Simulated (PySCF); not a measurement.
H6AlAsO (SMILES [AsH3].[OH][AlH2]), singlet, geometry from GFN2-xTB (such geometries of metal compounds can be far from the true shape); PySCF with DF-B3LYP/def2-TZVPD.

PySCF was given this input:
```python
from pyscf import gto, scf, dft

mol = gto.M(
    atom='''
Al   -0.90259410    0.22891077    1.30974700
H    -0.69132142   -1.04381027    2.15335141
H    -2.18195673    0.37332896    0.43800515
O    -0.05112450    1.59586476    1.63930033
H     0.41581113    2.38653365    1.87423251
As    0.41107814   -0.49522880   -0.89052846
H     1.53786145   -0.64012358   -1.88676922
H    -0.00682441    0.78071471   -1.53739186
H    -0.49642954   -1.25685123   -1.79510243
''',
    basis='def2-tzvpd',
    verbose=4,
    max_memory=1800,
)

mf = dft.RKS(mol)
mf.xc = 'b3lyp'
mf = mf.density_fit(auxbasis='def2-universal-jkfit')
mf.kernel()
```

It wrote (shortened):

```
PySCF version 2.14.0

[INPUT] verbose = 4
[INPUT] num. atoms = 9
[INPUT] num. electrons = 60
[INPUT] charge = 0
[INPUT] spin (= nelec alpha-beta = 2S) = 0
[INPUT] symmetry False subgroup None
[INPUT] Mole.unit = angstrom
[INPUT] Symbol           X                Y                Z      unit          X                Y                Z       unit  Magmom
[INPUT]  1 Al    -0.902594100000   0.228910770000   1.309747000000 AA   -1.705655650648   0.432578662263   2.475063122471 Bohr   0.0
[INPUT]  2 H     -0.691321420000  -1.043810270000   2.153351410000 AA   -1.306408147845  -1.972515536308   4.069244414846 Bohr   0.0
[INPUT]  3 H     -2.181956730000   0.373328960000   0.438005150000 AA   -4.123300635352   0.705489488769   0.827709774649 Bohr   0.0
[INPUT]  4 O     -0.051124500000   1.595864760000   1.639300330000 AA   -0.096611303255   3.015747328245   3.097828659609 Bohr   0.0
[INPUT]  5 H      0.415811130000   2.386533650000   1.874232510000 AA    0.785769155246   4.509894985559   3.541786137656 Bohr   0.0
[INPUT]  6 As     0.411078140000  -0.495228800000  -0.890528460000 AA    0.776825100396  -0.935846800997  -1.682854895531 Bohr   0.0
[INPUT]  7 H      1.537861450000  -0.640123580000  -1.886769220000 AA    2.906136958027  -1.209658252076  -3.565477086059 Bohr   0.0
[INPUT]  8 H     -0.006824410000   0.780714710000  -1.537391860000 AA   -0.012896265862   1.475336983319  -2.905249561536 Bohr   0.0
[INPUT]  9 H     -0.496429540000  -1.256851230000  -1.795102430000 AA   -0.938115870744  -2.375104604023  -3.392251958241 Bohr   0.0

nuclear repulsion = 241.916630477438
number of shells = 77
number of NR pGTOs = 299
number of NR cGTOs = 191
basis = def2-tzvpd
ecp = {}

******** <class 'pyscf.df.df_jk.DFRKS'> ********
method = DFRKS
initial guess = minao
damping factor = 0
level_shift factor = 0
DIIS = <class 'pyscf.scf.diis.CDIIS'>
diis_start_cycle = 1
diis_space = 8
diis_damp = 0
SCF conv_tol = 1e-09
SCF conv_tol_grad = None
SCF max_cycles = 50
direct_scf = False
XC library pyscf.dft.libxc version 7.1.2
    S. Lehtola, C. Steigemann, M. J. T. Oliveira, and M. A. L. Marques,  SoftwareX 7, 1–5 (2018)
XC functionals = b3lyp
    P. J. Stephens, F. J. Devlin, C. F. Chabalowski, and M. J. Frisch,  J. Phys. Chem. 98, 11623 (1994)
radial grids:
    Treutler-Ahlrichs [JCP 102, 346 (1995); DOI:10.1063/1.469408] (M4) radial grids

becke partition: Becke, JCP 88, 2547 (1988); DOI:10.1063/1.454033
pruning grids: <function nwchem_prune>
grids dens level: 3
symmetrized grids: False
atomic radii adjust function: <function treutler_atomic_radii_adjust>
small_rho_cutoff = 0
Set gradient conv threshold to 3.16228e-05
Initial guess from minao.
tot grids = 112536
******** <class 'pyscf.df.df.DF'> ********
auxbasis = def2-universal-jkfit
init E= -2556.47710994992
  HOMO = -0.321349538505551  LUMO = -0.0753434392612264  gap/eV = 6.69417
cycle= 1 E= -2557.114187689  delta_E= -0.637  |g|= 0.987  |ddm|= 2.86
  HOMO = -0.0970756784159107  LUMO = -0.0415265701399784  gap/eV = 1.51157
cycle= 2 E= -2556.57131249818  delta_E= 0.543  |g|= 1.88  |ddm|= 1.43
  HOMO = -0.264204670022127  LUMO = -0.0416021130567946  gap/eV = 6.05732
cycle= 3 E= -2557.2603468585  delta_E= -0.689  |g|= 0.215  |ddm|= 1.09
  HOMO = -0.272807426232585  LUMO = -0.0432287518464862  gap/eV = 6.24715
cycle= 4 E= -2557.26783572746  delta_E= -0.00749  |g|= 0.0678  |ddm|= 0.141
  HOMO = -0.271588490238929  LUMO = -0.0442371571620477  gap/eV = 6.18654
cycle= 5 E= -2557.2681793402  delta_E= -0.000344  |g|= 0.0133  |ddm|= 0.0484
  HOMO = -0.270584382276529  LUMO = -0.0429536697539625  gap/eV = 6.19415
cycle= 6 E= -2557.26821111502  delta_E= -3.18e-05  |g|= 0.00302  |ddm|= 0.0142
  HOMO = -0.27086224226197  LUMO = -0.0431606775073337  gap/eV = 6.19608
cycle= 7 E= -2557.26821315841  delta_E= -2.04e-06  |g|= 0.000848  |ddm|= 0.00349
  HOMO = -0.270832986237896  LUMO = -0.0431059281177781  gap/eV = 6.19677
cycle= 8 E= -2557.26821340664  delta_E= -2.48e-07  |g|= 0.000135  |ddm|= 0.00103
  HOMO = -0.270857346042047  LUMO = -0.0431125520379101  gap/eV = 6.19725
cycle= 9 E= -2557.26821341116  delta_E= -4.52e-09  |g|= 3.73e-05  |ddm|= 0.00015
  HOMO = -0.270852225511956  LUMO = -0.0431126167568981  gap/eV = 6.19711
cycle= 10 E= -2557.26821341163  delta_E= -4.67e-10  |g|= 9.67e-06  |ddm|= 4.73e-05
  HOMO = -0.270852127608316  LUMO = -0.0431127885261217  gap/eV = 6.19710
Extra cycle  E= -2557.26821341162  delta_E= 6.82e-12  |g|= 1.16e-05  |ddm|= 1.79e-05
converged SCF energy = -2557.26821341162
```
